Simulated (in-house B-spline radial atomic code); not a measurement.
Inner levels of neptunium as electrons are removed. A shift is the extra binding of the orbital against the neutral atom ([Rn] 5f4 6d1 7s2). Computed with an all-electron radial atomic-structure program (B-spline basis): non-relativistic Hartree-Fock, average of the configuration, point nuclei.

This level leaves out relativity, spin-orbit splitting included, which matters for heavy ions.

```tsv
ion	configuration	shift of 2p (eV)	shift of 3p (eV)	shift of 1s (eV)	radius of 2p (bohr)	radius of 3p (bohr)	radius of 1s (bohr)	Σ<r²> (bohr²)
Np54+	[Kr] 4d3	2868.68	2746.03	2877.9	0.057318	0.15726	0.016259	1.7323
Np55+	[Kr] 4d2	2972.83	2838.51	2984.53	0.057307	0.15707	0.016259	1.6146
Np56+	[Kr] 4d1	3078.05	2931.8	3092.32	0.057296	0.15688	0.016259	1.4993
Np57+	[Ar] 3d10 4s2 4p6	3184.34	3025.88	3201.26	0.057285	0.15668	0.016259	1.3862
Np58+	[Ar] 3d10 4s2 4p5	3287.02	3116.09	3311.89	0.057276	0.15668	0.016258	1.2669
Np59+	[Ar] 3d10 4s2 4p4	3390.53	3206.91	3423.5	0.057265	0.15654	0.016258	1.1494
Np60+	[Ar] 3d10 4s2 4p3	3494.86	3298.33	3536.09	0.057254	0.15639	0.016257	1.0336
Np61+	[Ar] 3d10 4s2 4p2	3600.01	3390.34	3649.66	0.057243	0.15624	0.016257	0.91958
Np62+	[Ar] 3d10 4s2 4p1	3705.98	3482.96	3764.21	0.057232	0.15609	0.016256	0.80726
Np63+	[Ar] 3d10 4s2	3812.77	3576.16	3879.74	0.05722	0.15594	0.016256	0.69661
Np64+	[Ar] 3d10 4s1	3917.01	3668.53	3990.86	0.057209	0.15579	0.016256	0.58418
Np65+	[Ar] 3d10	4021.98	3761.45	4102.84	0.057199	0.15565	0.016256	0.47327
Np66+	[Ar] 3d9	4230.52	3914.41	4320.61	0.057153	0.15496	0.016256	0.44806
Np67+	[Ar] 3d8	4441.04	4068.57	4540.68	0.057106	0.15428	0.016256	0.42341
Np68+	[Ar] 3d7	4653.52	4223.9	4763.05	0.057059	0.15361	0.016256	0.39931
Np69+	[Ar] 3d6	4867.98	4380.42	4987.72	0.05701	0.15294	0.016256	0.37574
Np70+	[Ar] 3d5	5084.4	4538.11	5214.68	0.056961	0.15227	0.016256	0.35268
Np71+	[Ar] 3d4	5302.77	4696.98	5443.95	0.056911	0.15161	0.016256	0.33012
Np72+	[Ar] 3d3	5523.1	4857.03	5675.51	0.05686	0.15096	0.016256	0.30806
Np73+	[Ar] 3d2	5745.37	5018.25	5909.37	0.056808	0.15031	0.016256	0.28646
Np74+	[Ar] 3d1	5969.58	5180.65	6145.52	0.056755	0.14966	0.016256	0.26533
Np75+	[Ne] 3s2 3p6	6195.73	5344.22	6383.96	0.056702	0.14902	0.016256	0.24465
Np76+	[Ne] 3s2 3p5	6400.85	5500.06	6619.34	0.056694	0.14844	0.016254	0.21778
Np77+	[Ne] 3s2 3p4	6607.29	5656.73	6856.46	0.056649	0.14791	0.016253	0.1913
```

Time and hardware: 25 timed runs behind this needed 0.03 to 0.14 s of wall time each (median 0.05 s), on one thread (processor not recorded).
